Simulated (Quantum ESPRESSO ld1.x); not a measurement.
Input (ld1.x (Quantum ESPRESSO 7.5)):

```
 &input
    zed=87.0,
    iswitch=1,
    rel=1,
    dft='PW91',
    config='[Hg] 6p4',
    prefix='ld1',
    max_out_wfc=37,
    file_charge='ld1.rho',
 /
```

Command: `OMP_NUM_THREADS=1 ld1.x < ld1.in > ld1.out`

Standard output:

```
     Program LD1 v.7.5 starts

     --------------------------- All-electron run ----------------------------

     scalar relativistic calculation

     atomic number is 87.00
     dft =PW91   lsd =0 sic =0 latt =0  beta=0.20 tr2=1.0E-14
     Exchange-correlation= PW91
                           (   1   4   2   2   0   0   0)
     mesh =2135 r(mesh) = 100.09221 a.u. xmin = -8.00 dx = 0.00800
     1 Ry =  13.60569312 eV, c = 137.03599908

     n l     nl                  e(Ry)          e(Ha)          e(eV)
     1 0     1S 1( 2.00)     -7456.9037     -3728.4519   -101456.3437
     2 0     2S 1( 2.00)     -1365.8423      -682.9212    -18583.2313
     2 1     2P 1( 6.00)     -1154.3484      -577.1742    -15705.7103
     3 0     3S 1( 2.00)      -338.4745      -169.2372     -4605.1800
     3 1     3P 1( 6.00)      -278.8998      -139.4499     -3794.6251
     4 0     4S 1( 2.00)       -83.4577       -41.7288     -1135.4996
     4 1     4P 1( 6.00)       -63.9673       -31.9837      -870.3198
     3 2     3D 1(10.00)      -222.8805      -111.4403     -3032.4442
     5 0     5S 1( 2.00)       -18.3654        -9.1827      -249.8735
     5 1     5P 1( 6.00)       -12.6077        -6.3038      -171.5361
     4 2     4D 1(10.00)       -42.8969       -21.4485      -583.6422
     6 0     6S 1( 2.00)        -4.0240        -2.0120       -54.7500
     5 2     5D 1(10.00)        -6.2783        -3.1392       -85.4207
     4 3     4F 1(14.00)       -20.0249       -10.0124      -272.4526
     6 1     6P 1( 4.00)        -2.7124        -1.3562       -36.9045

     final scf error:  6.3E-15 reached in  37 iterations

     Etot =  -48517.098042 Ry,  -24258.549021 Ha, -660108.747180 eV

     Ekin =   55907.963585 Ry,   27953.981793 Ha,  760666.595674 eV
     Encl = -121743.471037 Ry,  -60871.735519 Ha,-1656404.306661 eV
     Eh   =   18176.526923 Ry,    9088.263462 Ha,  247304.247363 eV
     Exc  =    -858.117514 Ry,    -429.058757 Ha,  -11675.283557 eV

     normalization and overlap integrals

     s(1S/1S) =  1.000000  <r> =   0.0148  <r2> =    0.0003  r(max) =   0.0090
     s(1S/2S) = -0.047191
     s(1S/3S) = -0.020681
     s(1S/4S) = -0.010399
     s(1S/5S) = -0.005023
     s(1S/6S) = -0.002150
     s(2S/2S) =  1.000000  <r> =   0.0622  <r2> =    0.0046  r(max) =   0.0526
     s(2S/3S) = -0.013492
     s(2S/4S) = -0.006455
     s(2S/5S) = -0.003083
     s(2S/6S) = -0.001316
     s(2P/2P) =  1.000000  <r> =   0.0572  <r2> =    0.0040  r(max) =   0.0444
     s(2P/3P) = -0.010321
     s(2P/4P) = -0.004698
     s(2P/5P) = -0.002123
     s(2P/6P) = -0.000827
     s(3S/3S) =  1.000000  <r> =   0.1604  <r2> =    0.0295  r(max) =   0.1487
     s(3S/4S) = -0.004766
     s(3S/5S) = -0.002191
     s(3S/6S) = -0.000928
     s(3P/3P) =  1.000000  <r> =   0.1635  <r2> =    0.0310  r(max) =   0.1499
     s(3P/4P) = -0.003949
     s(3P/5P) = -0.001719
     s(3P/6P) = -0.000665
     s(4S/4S) =  1.000000  <r> =   0.3501  <r2> =    0.1382  r(max) =   0.3309
     s(4S/5S) = -0.001579
     s(4S/6S) = -0.000654
     s(4P/4P) =  1.000000  <r> =   0.3751  <r2> =    0.1597  r(max) =   0.3528
     s(4P/5P) = -0.001264
     s(4P/6P) = -0.000479
     s(3D/3D) =  1.000000  <r> =   0.1484  <r2> =    0.0257  r(max) =   0.1217
     s(3D/4D) = -0.002900
     s(3D/5D) = -0.001080
     s(5S/5S) =  1.000000  <r> =   0.7493  <r2> =    0.6277  r(max) =   0.7019
     s(5S/6S) = -0.000414
     s(5P/5P) =  1.000000  <r> =   0.8468  <r2> =    0.8054  r(max) =   0.7851
     s(5P/6P) = -0.000294
     s(4D/4D) =  1.000000  <r> =   0.3913  <r2> =    0.1764  r(max) =   0.3556
     s(4D/5D) = -0.000881
     s(6S/6S) =  1.000000  <r> =   1.7062  <r2> =    3.2464  r(max) =   1.5622
     s(5D/5D) =  1.000000  <r> =   1.0294  <r2> =    1.2081  r(max) =   0.9067
     s(4F/4F) =  1.000000  <r> =   0.3971  <r2> =    0.1862  r(max) =   0.3154
     s(6P/6P) =  1.000000  <r> =   2.0732  <r2> =    4.8071  r(max) =   1.8628

     ------------------------ End of All-electron run ------------------------
```

Run on one thread of a shared host, so times are rough (Intel(R) Xeon(R) Processor @ 2.60GHz): 0.63 s of CPU time, 2 s wall, 37 iterations on 2135 mesh points.
